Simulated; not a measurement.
`C[Si](C)(N)S`, charge 0, multiplicity 1.

Give a relaxed structure at PBE0-D4/def2-TZVP. (Estimate.)

Computed: 
Z-matrix (Å, degrees):
```
C
Si 1 1.862
H 1 1.093 2 110.9
H 1 1.093 2 110.6 3 -120.4
H 1 1.093 2 110.9 3 119.4
C 2 1.862 1 112.2 3 177.9
N 2 1.717 1 108.7 3 57.5
S 2 2.166 1 109.2 3 -60.8
H 6 1.093 2 110.9 1 -177.8
H 6 1.093 2 110.6 1 -57.4
H 6 1.093 2 110.9 1 62.8
H 7 1.008 2 119.4 1 -48.1
H 7 1.008 2 119.5 1 170.6
H 8 1.344 2 95.7 1 -61.5
```
Point group Cs.
This is one stationary point; other conformers may exist.

Wall-clock time of a run on this molecule (14 atoms): PBE0-D4/def2-TZVP relaxation, 2.1 min. It ran on 4 threads of Arm Neoverse V1. The host was shared with other jobs. The program was a development build.
